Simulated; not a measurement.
Q: The mean radii <r> (bohr) of the occupied orbitals of an atom or ion are listed with their occupations. Method: scalar-relativistic Kohn-Sham, LDA (Slater exchange, Perdew-Wang correlation), spin-polarised, spherical densities, finite nucleus; Fermi nuclear charge, rms radius of each element as measured or else 0.836 A^(1/3) + 0.57 fm; computed with a radial shooting solver on a logarithmic mesh with Libxc functionals.

| orbital | occ. | <r> |
|---|---|---|
| 1s down | 1 | 0.01088 |
| 1s up | 1 | 0.01088 |
| 2s up | 1 | 0.04561 |
| 2s down | 1 | 0.04561 |
| 2p up | 3 | 0.04466 |
| 2p down | 3 | 0.04466 |
| 3s up | 1 | 0.1184 |
| 3s down | 1 | 0.1184 |
| 3p up | 3 | 0.1263 |
| 3p down | 3 | 0.1263 |
| 3d up | 5 | 0.1160 |
| 3d down | 5 | 0.1160 |
| 4s up | 1 | 0.2532 |
| 4s down | 1 | 0.2532 |
| 4p up | 3 | 0.2798 |
| 4p down | 3 | 0.2798 |
| 4d up | 5 | 0.2888 |
| 4d down | 5 | 0.2888 |
| 4f up | 7 | 0.2763 |
| 4f down | 7 | 0.2763 |
| 5s up | 1 | 0.5056 |
| 5s down | 1 | 0.5056 |
| 5p up | 3 | 0.5792 |
| 5p down | 3 | 0.5792 |
| 5d up | 5 | 0.6617 |
| 5d down | 5 | 0.6615 |
| 6s up | 1 | 1.081 |
| 6s down | 1 | 1.078 |
| 6p up | 3 | 1.369 |
| 6p down | 3 | 1.361 |
| 5f up | 7 | 0.8643 |
| 5f down | 7 | 0.8596 |
| 7s up | 1 | 2.753 |
| 7s down | 1 | 2.824 |
| 6d up | 3 | 2.137 |

Name the element and its charge. Open shells, if any, are filled with parallel spins first.

A: Z = 106, seaborgium, charge +1: Sg+ in [Rn] 5f14 6d3 7s2. The 1s radius gives Z: for a bare nucleus <r> = (2 gamma + 1)/(2Z) with gamma = sqrt(1 - (Z/c)^2), 0.0107 bohr for Z = 106, and screening makes it slightly larger (0.01088 here). The occupations add up to 105, and the charge is Z minus that.

The calculation behind this took 0.53 s on one thread (processor not recorded).
